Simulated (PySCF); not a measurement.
The multiplicity was assumed; other spin states weren't computed.

Delta-SCF ions had no search for a lower state. Excitations are Tamm–Dancoff values on a coarser integration grid. The basis has no diffuse functions, so Rydberg states are missing or too high.

Mg2O2 cluster started as a rhombus (charge 0, multiplicity 1)

Level of theory: PySCF 2.14.0 with PBE-D3(BJ)/def2-SVP // B3LYP-D3(BJ)/def2-SVP.

HOMO: -4.38 eV
dipole moment: 0.00 D
LUMO: -3.26 eV
HOMO–LUMO gap: 1.12 eV
S1 excitation (TDA): 1.25 eV
S1 oscillator strength: 0.000
T1 excitation (TDA): 1.02 eV
S1–T1 gap (TDA): 0.23 eV
vertical ionisation energy (Delta-SCF): 7.62 eV
total energy: -549.9888 Ha
cost: about 28 core-seconds (a rough figure)

Bond lengths (Å): Mg1–O2 1.880, Mg1–Mg3 2.441, Mg1–O4 1.880, O2–Mg3 1.880, Mg3–O4 1.880. Bond angles (°): O2–Mg1–Mg3 49.5, O2–Mg1–O4 99.1, Mg3–Mg1–O4 49.5, Mg1–O2–Mg3 80.9, Mg1–Mg3–O2 49.5, Mg1–Mg3–O4 49.5, O2–Mg3–O4 99.1, Mg1–O4–Mg3 80.9.
Charge 0, spin multiplicity 1.
